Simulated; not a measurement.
Cm2+, configuration [Rn] 5f6 6d2 (not the ground configuration).

All-electron calculation, Dirac Kohn-Sham, BLYP, spin-unpolarised, spherical densities, finite nucleus; open shells are shared between the two j in proportion to 2j + 1; Fermi nuclear charge, rms radius 5.8153 fm. Program: a radial shooting solver on a logarithmic mesh with Libxc functionals.

Energy parts (hartree):
total: -31339.7228
kinetic: 39262.4970
electron-nucleus: -81624.0569
Hartree: 11540.6558
exchange-correlation: -518.8187

Orbitals (lengths in bohr, moments of r in powers of bohr; <r^-3> diverges for s and p1/2; r(90%) holds 90 % of the orbital's charge):
| orbital | occ. | eigenvalue (hartree) | <r^4> | <r^-3> | r(90%) | <r^2> |
|---|---|---|---|---|---|---|
| 1s1/2 | 2 | -4718.277 | 1.560e-07 | - | 0.0238 | 0.0002319 |
| 2s1/2 | 2 | -896.4586 | 0.00002069 | - | 0.0840 | 0.003390 |
| 2p1/2 | 2 | -866.8878 | 0.00001164 | - | 0.0724 | 0.002309 |
| 2p3/2 | 4 | -692.6933 | 0.00002368 | 41300 | 0.0868 | 0.003469 |
| 3s1/2 | 2 | -230.0122 | 0.0007343 | - | 0.204 | 0.02196 |
| 3p1/2 | 2 | -216.2698 | 0.0006162 | - | 0.196 | 0.01961 |
| 3p3/2 | 4 | -175.6876 | 0.001032 | 10440 | 0.223 | 0.02568 |
| 3d3/2 | 4 | -153.8135 | 0.0006459 | 1866 | 0.199 | 0.01916 |
| 3d5/2 | 6 | -145.7828 | 0.0007467 | 1399 | 0.206 | 0.02076 |
| 4s1/2 | 2 | -60.66148 | 0.01458 | - | 0.428 | 0.1009 |
| 4p1/2 | 2 | -54.33545 | 0.01465 | - | 0.429 | 0.09998 |
| 4p3/2 | 4 | -43.52671 | 0.02327 | 2820 | 0.482 | 0.1265 |
| 4d3/2 | 4 | -33.44127 | 0.02380 | 477.6 | 0.486 | 0.1245 |
| 4d5/2 | 6 | -31.48266 | 0.02696 | 347.9 | 0.502 | 0.1327 |
| 4f5/2 | 6 | -18.20320 | 0.02667 | 88.22 | 0.501 | 0.1232 |
| 4f7/2 | 8 | -17.67430 | 0.02831 | 82.08 | 0.509 | 0.1271 |
| 5s1/2 | 2 | -14.36129 | 0.2480 | - | 0.865 | 0.4212 |
| 5p1/2 | 2 | -11.81307 | 0.2909 | - | 0.902 | 0.4523 |
| 5p3/2 | 4 | -9.11245 | 0.4655 | 702.0 | 1.01 | 0.5718 |
| 5d3/2 | 4 | -5.35745 | 0.7413 | 100.7 | 1.14 | 0.7033 |
| 5d5/2 | 6 | -4.95210 | 0.8508 | 72.23 | 1.18 | 0.7527 |
| 5f5/2 | 2.57143 | -0.92232 | 5.320 | 9.632 | 1.84 | 1.627 |
| 5f7/2 | 3.42857 | -0.86739 | 6.019 | 8.735 | 1.89 | 1.719 |
| 6s1/2 | 2 | -2.67225 | 5.638 | - | 1.89 | 1.986 |
| 6p1/2 | 2 | -1.90177 | 8.821 | - | 2.12 | 2.447 |
| 6p3/2 | 4 | -1.44129 | 16.09 | 113.6 | 2.47 | 3.290 |
| 6d3/2 | 0.8 | -0.60046 | 77.96 | 8.604 | 3.68 | 6.891 |
| 6d5/2 | 1.2 | -0.56684 | 93.29 | 5.908 | 3.86 | 7.550 |

The highest occupied level is 6d5/2 at -15.425 eV. The density falls to 0.001 e/bohr^3 at r = 4.09 bohr. The electron density at the nucleus is 8.674e+06 e/bohr^3. Summed over all electrons, <r^2> = 62.41 bohr^2, which gives a Langevin (diamagnetic) susceptibility term of -49.4 x 10^-6 cm^3/mol.

The calculation behind this took 0.27 s of wall time on one thread (processor not recorded).
